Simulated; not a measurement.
Consider the formal exchange of groups at the Si–S bond: `[SiH3]S[CH2][GeH3]` + `C#C[SiH](F)F` → `F[SiH](F)C#C[SiH3]` + `S[CH2][GeH3]`.

Calculated with an electronic-structure code (gas phase, PBE0-D4/def2-TZVP geometries, no zero-point term in ΔE). CCSD(T)/CBS is the MP2 limit (def2-TZVPP, def2-QZVPP) plus CCSD(T) − MP2 in def2-TZVPP, frozen cores. For Ge outer-core shells are correlated without core-valence functions, which leaves a few kJ/mol of doubt a bond. Scalar relativity is left out up to krypton. Each species was taken in one conformer, which may not be the lowest.

`[SiH3]S[CH2][GeH3]`:

Cartesian coordinates in Å:
```
Si -1.906 -0.011 1.615
S -0.216 -0.986 0.769
C 0.283 0.294 -0.419
Ge 1.880 -0.298 -1.404
H -2.466 -0.929 2.637
H -1.511 1.278 2.243
H -2.925 0.277 0.570
H -0.520 0.483 -1.134
H 0.516 1.225 0.100
H 1.561 -1.596 -2.158
H 2.276 0.802 -2.404
H 3.028 -0.538 -0.414
```

`C#C[SiH](F)F`:

```xyz
7

C    -1.908    0.491   -0.054
C    -0.739    0.203   -0.013
Si    0.999   -0.292    0.007
F     1.872    0.852   -0.649
F     1.475   -0.456    1.506
H    -2.942    0.752   -0.086
H     1.244   -1.550   -0.711
```

`F[SiH](F)C#C[SiH3]`:

```xyz
10

F    -0.049   -2.731    1.837
Si    0.837   -2.156    0.660
F     0.727   -3.162   -0.557
C     0.184   -0.546    0.158
C    -0.208    0.556   -0.168
Si   -0.815    2.212   -0.662
H     2.237   -2.094    1.102
H    -2.216    2.086   -1.126
H    -0.741    3.113    0.512
H     0.045    2.723   -1.756
```

`S[CH2][GeH3]`:

```xyz
9

S     0.580   -1.959   -0.412
C     0.564   -0.458    0.597
Ge   -0.352    1.035   -0.287
H    -0.739   -2.019   -0.655
H     1.613   -0.192    0.739
H     0.138   -0.655    1.582
H    -0.415    2.260    0.646
H    -1.784    0.588   -0.632
H     0.396    1.400   -1.577
```

```
             species  CCSD(T)/CBS(def2) energy (Eh)
`[SiH3]S[CH2][GeH3]`                    -2805.83640
      `C#C[SiH](F)F`                     -566.05448
`F[SiH](F)C#C[SiH3]`                     -856.34779
      `S[CH2][GeH3]`                    -2515.53503
```

(1) Work out ΔE.

Largest T1 diagnostic among the species: 0.013.

## Answers

(1) ΔE = (-856.34779) + (-2515.53503) − (-2805.83640) − (-566.05448) = 0.00806 Eh = +21.2 kJ/mol.

At CCSD(T), def2-SVP lies −7.8 kJ/mol from the extrapolated value and def2-TZVPP −3.2 kJ/mol. Leaving LDA and LC-ωPBE aside and taking each functional with its dispersion term where it has one, the values, not all of them listed here, spread over 6.5 kJ/mol, from B2PLYP to revPBE-D4. In def2-TZVPP, CCSD(T) changes the Hartree–Fock value by +4.3 kJ/mol (the triples alone add +0.9 kJ/mol) and MP2 changes it by +6.8 kJ/mol.

Wall times of runs on species here (7 to 12 atoms): revPBE-D4/def2-TZVPP single point (4 runs), 1.7 to 3 s each; PBE0-D4/def2-TZVPP single point (4 runs), 2.6 to 4.4 s each; LC-wPBE/def2-TZVPP single point (3 runs), 2.4 to 3.7 s each; MP2/def2-QZVPP single point (4 runs), 16 to 37 s each; PBE0-D4/def2-TZVP relaxation (4 runs), 23 to 32 s each; CCSD(T)/def2-TZVPP single point (4 runs), 29 s to 3.7 min each. They ran on 2 to 4 threads of Arm Neoverse V1 or Arm Neoverse V2 (where recorded). Some hosts were shared with other jobs. The program was a development build.
